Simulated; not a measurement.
Computed with an electronic-structure code on PBE0-D4/def2-TZVP structures; ΔE is electronic, products minus reactants. CCSD(T)/CBS is the MP2 limit (def2-TZVPP, def2-QZVPP) plus CCSD(T) − MP2 in def2-TZVPP, frozen cores. DFT in def2-TZVPP. B3LYP here is the variant with VWN-RPA as its local correlation; programs differ in this. For Ge outer-core shells are correlated without core-valence functions, which leaves a few kJ/mol of doubt a bond. Scalar relativity is left out up to krypton. One conformer a species, not always the lowest.

Consider the ligand exchange at the Si–C bond: `O[SiH](O)C[SiH](O)Cl` + `[SH][GeH2][Cl]` → `O[SiH](Cl)[S][GeH2][Cl]` + `C[SiH](O)O`.

Q: Is it downhill or uphill in electronic energy at CCSD(T)/CBS, and by how much? (An estimate is asked.)

A: The calculation gave: Downhill: ΔE = -34.3 kJ/mol.

Q: What do these levels give: PBE-D4, r2SCAN-D4, ωB97X-V, ωB97M-V, B2PLYP, PBE, B3LYP, HF/def2-TZVPP, HF/def2-QZVPP, MP2/def2-QZVPP, SCS-MP2/def2-QZVPP, CCSD/CBS(def2)? (Best estimate.)

A: the program gave: PBE-D4 -32.9, r2SCAN-D4 -33.1, ωB97X-V -30.7, ωB97M-V -29.8, B2PLYP -33.8, PBE -33.6, B3LYP -33.2, HF/def2-TZVPP -38.1, HF/def2-QZVPP -38.2, MP2/def2-QZVPP -38.3, SCS-MP2/def2-QZVPP -37.8, CCSD/CBS(def2) -34.4 kJ/mol.

Largest T1 diagnostic among the species: 0.011.

Wall times of runs on species here (6 to 14 atoms): PBE-D4/def2-TZVPP single point (4 runs), 1.9 to 11 s each on 2 threads, plus one NVIDIA H100 GPU for 2 of the runs; PBE0-D4/def2-TZVP vibrational analysis (2 runs), 61 s to 1.9 min each on 2 threads. The processor was AMD EPYC 7R13 (where recorded). Some hosts and some GPUs were shared, so the times are rough. The program was a development build.
